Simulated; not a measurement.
All-electron atom: Fe3+ in [Ar] 3d5.

Calculated with a radial shooting solver on a logarithmic mesh with Libxc functionals: non-relativistic Kohn-Sham, Tao-Mo meta-GGA, spin-polarised, spherical densities, point nucleus; open shells are filled with parallel spins first; meta-GGA in the generalised Kohn-Sham scheme.

Energy parts (hartree):
total: -1261.33821
kinetic: 1260.48029
electron-nucleus: -2970.09765
Hartree: 502.65766
exchange-correlation: -54.37851

Orbitals (lengths in bohr, moments of r in powers of bohr; r(max) is where P^2 peaks):
| orbital | occ. | eigenvalue (hartree) | <r^4> | r(max) | <r^2> |
|---|---|---|---|---|---|
| 1s up | 1 | -256.6214 | 0.00005595 | 0.03894 | 0.004681 |
| 1s down | 1 | -256.6213 | 0.00005596 | 0.03894 | 0.004681 |
| 2s up | 1 | -31.14073 | 0.01284 | 0.2248 | 0.08584 |
| 2s down | 1 | -31.06486 | 0.01268 | 0.2246 | 0.08537 |
| 2p up | 3 | -26.97752 | 0.009651 | 0.1812 | 0.06897 |
| 2p down | 3 | -26.91030 | 0.009515 | 0.1810 | 0.06853 |
| 3s up | 1 | -4.85665 | 0.9180 | 0.7059 | 0.7575 |
| 3s down | 1 | -4.63877 | 0.9410 | 0.7061 | 0.7654 |
| 3p up | 3 | -3.63451 | 1.210 | 0.7138 | 0.8411 |
| 3p down | 3 | -3.40838 | 1.265 | 0.7141 | 0.8564 |
| 3d up | 5 | -1.66123 | 3.093 | 0.6924 | 1.184 |
| 3d down | 0 | -1.42961 | 3.808 | 0.6977 | 1.291 |
| 4s up | 0 | -1.14325 | 48.97 | 2.021 | 5.740 |
| 4p up | 0 | -0.88135 | 84.85 | 2.287 | 7.497 |

The highest occupied level is 3d up at -45.204 eV. Summed over all electrons, <r^2> = 13.13 bohr^2, which gives a Langevin (diamagnetic) susceptibility term of -10.4 x 10^-6 cm^3/mol. The density falls to 0.001 e/bohr^3 at r = 2.70 bohr.

The run behind this needed 0.11 s on one thread (processor not recorded).
